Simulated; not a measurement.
Values are calculated unless marked as measured or tabulated.
Species: neutral berkelium. Configuration: [Rn] 5f9 7s2 (the NIST ground configuration).

Level of theory: Dirac Kohn-Sham, PBEsol, spin-unpolarised, spherical densities, finite nucleus; open shells fill j = l - 1/2 first; Fermi nuclear charge, rms radius 5.82 fm (estimated from 0.836 A^(1/3) + 0.57 fm) (a radial shooting solver on a logarithmic mesh with Libxc functionals).

Energy parts (eV):
| part | energy |
|---|---|
| total | -875976.99 |
| kinetic | 1104350.66 |
| electron-nucleus | -2290631.76 |
| Hartree | 324482.73 |
| exchange-correlation | -14178.62 |

Orbitals (lengths in bohr, moments of r in powers of bohr; r(90%) holds 90 % of the orbital's charge):
orbital  occ.  eigenvalue (eV)      <r^2>  r(90%)   <1/r>
1s1/2       2        -131657.2  0.0002250  0.0235   135.0
2s1/2       2        -25096.20   0.003283  0.0827   34.57
2p1/2       2        -24279.01   0.002230  0.0712   34.60
2p3/2       4        -19285.48   0.003388  0.0857   24.23
3s1/2       2        -6440.177    0.02128   0.201   12.50
3p1/2       2        -6059.505    0.01898   0.193   12.42
3p3/2       4        -4893.098    0.02504   0.220   9.675
3d3/2       4        -4288.251    0.01865   0.196   9.581
3d5/2       6        -4058.952    0.02025   0.203   9.058
4s1/2       2        -1688.978    0.09758   0.421   5.366
4p1/2       2        -1513.095    0.09655   0.422   5.262
4p3/2       4        -1200.837     0.1229   0.475   4.317
4d3/2       4        -920.8739     0.1205   0.479   4.143
4d5/2       6        -864.5382     0.1287   0.494   3.959
4f5/2       6        -495.6520     0.1186   0.492   3.712
4f7/2       8        -480.3236     0.1224   0.499   3.643
5s1/2       2        -382.2768     0.4054   0.849   2.421
5p1/2       2        -310.9269     0.4345   0.884   2.311
5p3/2       4        -232.2474     0.5540   0.999   1.952
5d3/2       4        -127.4172     0.6815    1.13   1.731
5d5/2       6        -115.7159     0.7319    1.17   1.658
5f5/2       6          -4.0978      1.932    2.01   1.107
5f7/2       3          -2.6561      2.169    2.14   1.066
6s1/2       2         -53.8784      1.991    1.90   1.007
6p1/2       2         -33.0171      2.514    2.16  0.8888
6p3/2       4         -20.9384      3.555    2.59  0.7291
7s1/2       2          -3.9679      17.94    5.87  0.3149

The highest occupied level is 5f7/2 at -2.656 eV. Summed over all electrons, <r^2> = 92.45 bohr^2, which gives a Langevin (diamagnetic) susceptibility term of -73.2 x 10^-6 cm^3/mol.

Time and hardware: the run behind this took 0.27 s (wall time) on one thread (processor not recorded).
